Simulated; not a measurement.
A set of 12 reactions (ligand exchange), with CCSD(T)/CBS values in kJ/mol:

| reaction | ΔE |
| --- | --- |
| `N[CH]([AlH2])[SiH3]` + `CCNC` → `CC[N](C)[AlH2]` + `NC[SiH3]` | -96.3 |
| `CS[SiH3]` + `[NH2][SnH2][OH]` → `[OH][SnH2][NH][SiH3]` + CH₃SH | -10.1 |
| `CN([SiH3])CF` + `[NH2][SnH2][OH]` → `[OH][SnH2][NH][SiH3]` + `CNCF` | -25.2 |
| `[SiH3]/C=C\S` + `O[Si](O)(F)Cl` → `O[Si](F)(Cl)O[SiH3]` + `C=CS` | -101.6 |
| `OB(S)[SiH2]Cl` + `F[Si](F)(S)Cl` → `F[Si](F)(Cl)S[SiH2]Cl` + `OBS` | -85.6 |
| `O=CBF` + CH₃OH → `COBC=O` + H–F | -19.3 |
| `CB(F)[NH][AlH2]` + H₂Se → `CB(F)[SeH]` + `[NH2][AlH2]` | 51.2 |
| `CCBO[SiH3]` + HCl → `[SiH3]OBCl` + `CC` | -99.7 |
| `CC[O][InH2]` + CH₃NH₂ → `C[NH][InH2]` + `CCO` | 14.0 |
| `B[S][GaH][SiH3]` + NH₃ → `[NH2][GaH][SiH3]` + `BS` | 36.0 |
| `BC(F)[SiH2][SiH3]` + `[NH2][InH][OH]` → `[OH][InH][NH][SiH3]` + `BC(F)[SiH3]` | -59.9 |
| `OC(F)B([SiH3])Cl` + `NC(O)(O)F` → `OC(O)(F)N[SiH3]` + `OC(F)BCl` | -55.1 |

Program: an electronic-structure code. Geometries: PBE0-D4/def2-TZVP. ΔE: electronic, gas phase. CCSD(T)/CBS is the MP2 limit (def2-TZVPP, def2-QZVPP) plus CCSD(T) − MP2 in def2-TZVPP, frozen cores. This one scheme is used for every species. DFT in def2-TZVPP. B3LYP here is the variant with VWN-RPA as its local correlation; programs differ in this. Elements past krypton have def2 core potentials. For Ga, In, Se, Sn outer-core shells are correlated without core-valence functions, which leaves a few kJ/mol of doubt a bond. Scalar relativity is left out up to krypton. Each species was taken in one conformer, which may not be the lowest. Close contacts that the SMILES don't draw, and that count in the energies: Al···F 2.01 Å in `CB(F)[NH][AlH2]`.

Problem. Give the mean, mean absolute and largest difference (level minus CCSD(T)/CBS, kJ/mol) for: PBE0-D4, B3LYP-D4, ωB97X-V, B2PLYP, r2SCAN, PBE0, MP2/def2-TZVPP, SCS-MP2/def2-TZVPP, CCSD/def2-TZVPP, CCSD(T)/def2-TZVPP, HF/def2-QZVPP, SCS-MP2/def2-QZVPP, MP2/CBS(def2), CCSD/CBS(def2). (An estimate is asked.)

Solution. The program gave:
```
             level  mean  mean absolute  largest
           PBE0-D4   5.0            6.2     17.7
          B3LYP-D4   0.5            2.0      4.0
           ωB97X-V   1.4            2.0      7.3
            B2PLYP  -1.3            2.8      6.0
            r2SCAN   2.5            4.1      9.5
              PBE0   4.9            6.5     16.6
    MP2/def2-TZVPP  -2.9            3.8     -8.2
SCS-MP2/def2-TZVPP  -3.6            4.3    -12.3
   CCSD/def2-TZVPP  -0.9            2.9      5.1
CCSD(T)/def2-TZVPP  -0.1            1.6      4.1
     HF/def2-QZVPP  -6.3           10.3    -30.3
SCS-MP2/def2-QZVPP  -3.6            4.1    -12.1
     MP2/CBS(def2)  -2.7            3.8    -10.0
    CCSD/CBS(def2)  -0.8            1.6     -5.1
```

The largest T1 diagnostic in the set is 0.016, for `C[NH][InH2]` (customary mark 0.02).

CCSD(T)/CBS is a level of theory with its own doubt, and the functionals carry their triple-zeta basis error, so these figures describe this set and don't rank the functionals.

Wall times of runs on species here (2 to 15 atoms): PBE0-D4/def2-TZVPP single point (46 runs), 0.15 to 8 s each on 2 to 4 threads, plus one NVIDIA H100 GPU for 2 of the runs; B3LYP-D4/def2-TZVPP single point (46 runs), 0.25 to 9.5 s each on 2 to 4 threads, plus one NVIDIA H100 GPU for 2 of the runs; CCSD(T)/def2-QZVPP single point (14 runs), 0.75 s to 5.6 min each on 2 to 4 threads, plus one NVIDIA H100 GPU for 4 of the runs; MP2/def2-QZVPP single point (32 runs), 2.7 to 43 s each on 2 to 4 threads, plus one NVIDIA H100 GPU for 4 of the runs; CCSD(T)/def2-TZVPP single point (46 runs), 0.25 s to 8.3 min each on 2 to 4 threads, plus one NVIDIA H100 GPU for 7 of the runs; PBE0-D4/def2-TZVP vibrational analysis (36 runs), 1.2 s to 5.3 min each on 2 to 4 threads, plus one NVIDIA H100 GPU for one of the runs. They ran on various AMD EPYC, Arm Neoverse and Intel Xeon processors (where recorded). Some hosts and some GPUs were shared with other jobs. The program was a development build.
